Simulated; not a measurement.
Species: Md3+. Configuration: [Rn] 5f11 7p1 (not the ground configuration).

Method: non-relativistic Kohn-Sham, r2SCAN, spin-polarised, spherical densities, point nucleus; open shells are filled with parallel spins first (spin-orbit coupling, left out, can overturn this in heavy ions); meta-GGA in the generalised Kohn-Sham scheme; relativity is left out, which matters for an element this heavy; computed with a radial shooting solver on a logarithmic mesh with Libxc functionals.

Energy parts (hartree):
part                       energy
total                 -32033.4311
kinetic                32027.6375
electron-nucleus      -75885.6927
Hartree                12331.8058
exchange-correlation    -507.1818

Orbitals (lengths in bohr, moments of r in powers of bohr):
| orbital | occ. | eigenvalue (hartree) | <r> | <1/r> |
|---|---|---|---|---|
| 1s up | 1 | -4486.877 | 0.01496 | 100.4 |
| 1s down | 1 | -4486.876 | 0.01496 | 100.4 |
| 2s up | 1 | -795.4284 | 0.06240 | 23.92 |
| 2s down | 1 | -795.4271 | 0.06240 | 23.92 |
| 2p up | 3 | -771.8059 | 0.05257 | 23.96 |
| 2p down | 3 | -771.8047 | 0.05257 | 23.96 |
| 3s up | 1 | -208.0297 | 0.1542 | 9.509 |
| 3s down | 1 | -207.9915 | 0.1542 | 9.510 |
| 3p up | 3 | -196.2599 | 0.1459 | 9.471 |
| 3p down | 3 | -196.2254 | 0.1459 | 9.472 |
| 3d up | 5 | -174.2898 | 0.1260 | 9.426 |
| 3d down | 5 | -174.2656 | 0.1260 | 9.427 |
| 4s up | 1 | -56.21863 | 0.3230 | 4.398 |
| 4s down | 1 | -56.21330 | 0.3230 | 4.397 |
| 4p up | 3 | -50.57631 | 0.3211 | 4.322 |
| 4p down | 3 | -50.56903 | 0.3211 | 4.321 |
| 4d up | 5 | -40.02619 | 0.3143 | 4.179 |
| 4d down | 5 | -40.01383 | 0.3143 | 4.179 |
| 4f up | 7 | -25.31733 | 0.2954 | 3.972 |
| 4f down | 7 | -25.29177 | 0.2954 | 3.972 |
| 5s up | 1 | -13.52974 | 0.6518 | 2.089 |
| 5s down | 1 | -13.42818 | 0.6510 | 2.093 |
| 5p up | 3 | -11.19986 | 0.6736 | 2.002 |
| 5p down | 3 | -11.09503 | 0.6727 | 2.006 |
| 5d up | 5 | -7.04862 | 0.7303 | 1.812 |
| 5d down | 5 | -6.93881 | 0.7297 | 1.814 |
| 6s up | 1 | -2.81086 | 1.429 | 0.9022 |
| 6s down | 1 | -2.76191 | 1.446 | 0.8891 |
| 6p up | 3 | -2.11922 | 1.572 | 0.8141 |
| 6p down | 3 | -2.08262 | 1.587 | 0.8029 |
| 5f up | 7 | -2.07047 | 0.9341 | 1.395 |
| 5f down | 4 | -1.96565 | 0.9412 | 1.388 |
| 7p up | 1 | -0.71467 | 3.702 | 0.3336 |

The highest occupied level is 7p up at -19.447 eV. Virial ratio -V/T = 2.00018. Spin moment in Bohr magnetons: 4. The density falls to 0.001 e/bohr^3 at r = 4.50 bohr. The electron density at the nucleus is 7.459e+05 e/bohr^3.

Run time: the calculation behind this took 0.28 s (wall time) on one thread (processor not recorded).
